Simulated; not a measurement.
The numbers below are computed, except where a source is named.
Species: Rh IV. Configuration: [Kr] 4d5 5s1 (not the ground configuration).

Level of theory: non-relativistic Kohn-Sham, PBE, spin-polarised, spherical densities, point nucleus; open shells are filled with parallel spins first (spin-orbit coupling, left out, can overturn this in heavy ions); relativity is left out, which matters for an element this heavy (a radial shooting solver on a logarithmic mesh with Libxc functionals).

Energy parts (hartree):
total: -4685.19510
kinetic: 4683.24098
electron-nucleus: -11091.35049
Hartree: 1857.36140
exchange-correlation: -134.44699

Orbitals (lengths in bohr, moments of r in powers of bohr):
orbital	occ.	eigenvalue (hartree)	<r^4>	<1/r>
1s up	1	-823.7320	5.952e-06	44.48
1s down	1	-823.7308	5.952e-06	44.48
2s up	1	-118.5251	0.001107	10.08
2s down	1	-118.4876	0.001106	10.08
2p up	3	-109.9923	0.0007352	10.08
2p down	3	-109.9646	0.0007348	10.08
3s up	1	-22.38281	0.05285	3.554
3s down	1	-22.36410	0.05267	3.554
3p up	3	-19.00798	0.05335	3.468
3p down	3	-18.98621	0.05311	3.468
3d up	5	-12.79518	0.05040	3.307
3d down	5	-12.76166	0.05004	3.307
4s up	1	-4.40426	1.866	1.367
4s down	1	-4.23938	1.846	1.376
4p up	3	-3.36232	2.586	1.261
4p down	3	-3.19258	2.575	1.268
4d up	5	-1.69144	7.004	1.002
4d down	0	-1.51913	7.384	1.000
5s up	1	-1.16523	62.36	0.5358

The highest occupied level is 5s up at -31.708 eV. The configuration is held as typed, so some empty levels lie below it. Spin moment in Bohr magnetons: 6. Virial ratio -V/T = 2.00042. The density falls to 0.001 e/bohr^3 at r = 3.60 bohr. Summed over all electrons, <r^2> = 29.94 bohr^2, which gives a Langevin (diamagnetic) susceptibility term of -23.7 x 10^-6 cm^3/mol. The electron density at the nucleus is 6.381e+04 e/bohr^3. The spin density at the nucleus is 14.44 e/bohr^3 (1s 0.03, 2s -0.88, 3s 0.22, 4s -1.58, 5s 16.65).

The run behind this took 0.23 s (wall time) on one thread (processor not recorded).
